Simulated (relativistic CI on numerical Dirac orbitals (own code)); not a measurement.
Calculated at this level of theory: Dirac-Coulomb-Breit CI, KLI orbitals optimised for each configuration, QED by a radiative potential, unscaled Slater integrals (own radial code, finite nucleus).

Configurations in the expansion (outside the closed core [Ar] 3d10 4s2): 4p6 4d10 4f14, 4p6 4d10 4f13 5s, 4p6 4d10 4f12 5s2, 4p6 4d10 4f13 5p, 4p6 4d10 4f12 5s 5p, 4p6 4d9 4f14 5s, 4p6 4d10 4f13 5d, 4p6 4d9 4f13 5s2, 4p6 4d10 4f12 5s 5d, 4p6 4d10 4f12 5p2, 4p6 4d10 4f13 5f, 4p6 4d9 4f13 5s 5p, 4p6 4d9 4f14 5p, 4p6 4d10 4f12 5p 5d, 4p6 4d10 4f13 6s, 4p6 4d8 4f14 5s2, 4p6 4d10 4f13 5g, 4p6 4d9 4f13 5s 5d, 4p6 4d9 4f13 5p2, 4p6 4d10 4f12 5d2, 4p5 4d10 4f13 5s2, 4p6 4d9 4f14 5d, 4p6 4d10 4f13 6p, 4p5 4d10 4f14 5s, 4p6 4d8 4f14 5s 5p, 4p6 4d9 4f13 5p 5d, 4p6 4d10 4f13 6d, 4p5 4d10 4f13 5s 5p, 4p6 4d9 4f14 5f, 4p6 4d10 4f13 6f, 4p6 4d8 4f14 5s 5d, 4p6 4d8 4f14 5p2, 4p6 4d9 4f13 5d2, 4p6 4d10 4f13 7s, 4p5 4d9 4f14 5s2, 4p6 4d9 4f14 6s. Levels of other configurations are missing.

At this charge energies of transitions that change n are usually good to better than 1 %, and those within a shell (Δn = 0) to a few per cent.

Outline of the computed level scheme of Cn LIII. Lowest level of each configuration: 4p6 4d10 4f14 1S_0 at 0.000 eV; 4p6 4d10 4f13 5s 3F°_4 at 404.542 eV; 4p6 4d10 4f13 5p 3D_3 at 518.765 eV; 4p6 4d10 4f12 5s2 3H_6 at 821.734 eV; 4p6 4d10 4f12 5s 5p 5G°_6 at 923.170 eV; 4p6 4d9 4f14 5s 3D_3 at 933.841 eV.

Some strong electric-dipole decays among the lowest 45 levels: 4p6 4d9 4f14 5s 1D_2 → 4p6 4d10 4f13 5s 1F°_3 (5.7e+12 s⁻¹); 4p6 4d9 4f14 5s 3D_3 → 4p6 4d10 4f13 5s 3F°_4 (5.2e+12 s⁻¹); 4p6 4d10 4f13 5p 3G_5 → 4p6 4d10 4f13 5s 3F°_4 (3.8e+12 s⁻¹); 4p6 4d10 4f13 5p 3G_4 → 4p6 4d10 4f13 5s 3F°_3 (3.8e+12 s⁻¹); 4p6 4d10 4f13 5p 3D_1 → 4p6 4d10 4f13 5s 3F°_2 (3.5e+12 s⁻¹); 4p6 4d10 4f13 5p 1D_2 → 4p6 4d10 4f13 5s 1F°_3 (3.4e+12 s⁻¹); 4p6 4d10 4f13 5p 3F_2 → 4p6 4d10 4f13 5s 3F°_2 (3.0e+12 s⁻¹); 4p6 4d10 4f13 5p 1F_3 → 4p6 4d10 4f13 5s 1F°_3 (2.9e+12 s⁻¹).

LS names give the leading component of a level, which can be under half, so a name can repeat, a term be missing and a line seem to break the LS rules.

Cost: the run behind this needed 6.6 s of wall time on one thread (processor not recorded).
